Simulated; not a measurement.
`C[C](=O)[GaH][SiH3]` → `C[C](=O)[GaH2]` + `[SiH2]` at 700 K and 1 bar (silylene loss).

Isolated molecules relaxed with PBE0-D4/def2-TZVP; ΔE leaves out vibrations. CBS: MP2 limit from def2 TZ/QZ plus the TZ coupled-cluster correction, frozen cores. This one scheme is used for every species. For Ga outer-core shells are correlated without core-valence functions, which leaves a few kJ/mol of doubt a bond. Scalar relativity is left out up to krypton. Each species was taken in one conformer, which may not be the lowest.

| species | CCSD(T)/CBS energy (Eh) | H − E (kJ/mol) | S (J/(mol·K)) |
| --- | --- | --- | --- |
| `C[C](=O)[GaH][SiH3]` | -2368.47549 | 296.0 | 548.7 |
| `C[C](=O)[GaH2]` | -2078.18620 | 222.3 | 436.3 |
| `[SiH2]` | -290.19011 | 56.3 | 240.4 |

H − E and S are ideal-gas, rigid-rotor, harmonic terms from PBE0-D4/def2-TZVP, for one conformer and one mirror image of each species. 1 Eh = 2625.50 kJ/mol, R = 8.31446 J/(mol·K).

Problem. By hand: ΔE, ΔH, ΔS and ΔG.

Solution. ΔE = (-2078.18620) + (-290.19011) − (-2368.47549) = 0.09918 Eh = 260.4 kJ/mol. Δ(H − E) = 222.3 + 56.3 − 296.0 = -17.4, so ΔH = 243.0 kJ/mol. ΔS = 436.3 + 240.4 − 548.7 = 128.0 J/(mol·K). ΔG = 243.0 − 700 × (128.0)/1000 = 153.4 kJ/mol.

Problem. By hand: the equilibrium constant, and the temperature at which ΔG would vanish if ΔH and ΔS stayed fixed.

Solution. log₁₀ K = −ΔG/(RT ln 10) = -11.4. ΔG = 0 at ΔH/ΔS = 1898 K.

The number of gas molecules changes by +1, which sets the sign of ΔS. A doubt of 5 kJ/mol in ΔE shifts log₁₀ K by 0.4 here. Other conformers and mirror images would add mixing entropy, several J/(mol·K) or more a flexible species. Modes under 60 cm⁻¹, often nearly free rotors, make the harmonic entropy too high. These are equilibria of isolated gas molecules and say nothing of rates. Largest T1 diagnostic: 0.017 (customary marks: 0.02 for closed shells, 0.045 for open ones).

Wall times of runs on species here (3 to 12 atoms): PBE0-D4/def2-TZVP relaxation (3 runs), 1.3 s to 2.1 min each; PBE0-D4/def2-TZVP vibrational analysis (3 runs), 0.9 s to 4 min each. They ran on 2 to 4 threads of Arm Neoverse V2 (where recorded). Some hosts were shared, and the program was a development build.
